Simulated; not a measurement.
Species: Zn28+. Configuration: [He] (the NIST ground configuration). Method: scalar-relativistic Kohn-Sham, SCAN, spin-unpolarised, spherical densities, finite nucleus; meta-GGA in the generalised Kohn-Sham scheme; Fermi nuclear charge, rms radius 3.9283 fm; computed with a radial shooting solver on a logarithmic mesh with Libxc functionals.

Normalised radial functions P(r) = r R(r), r in bohr:

r,1s
0.003079,0.9719
0.003556,1.1026
0.00414,1.2567
0.004819,1.4282
0.00561,1.6178
0.006531,1.8254
0.007604,2.0503
0.008852,2.2908
0.01031,2.5440
0.012,2.8051
0.01385,3.0537
0.01613,3.3092
0.01878,3.5464
0.02186,3.7519
0.02545,3.9102
0.02963,4.0047
0.03449,4.0192
0.04015,3.9400
0.04674,3.7580
0.05398,3.4897
0.06284,3.1137
0.07316,2.6621
0.08517,2.1657
0.09915,1.6630
0.1154,1.1940
0.1344,0.7927
0.1564,0.4805
0.1821,0.2620

1s: eigenvalue -11712.3 eV, 0 radial nodes, <r> = 0.0498 bohr, 90 % of the charge inside 0.0889 bohr.

The calculation behind this took 0.03 s on one thread of Arm Neoverse N1. The host was shared with other jobs.
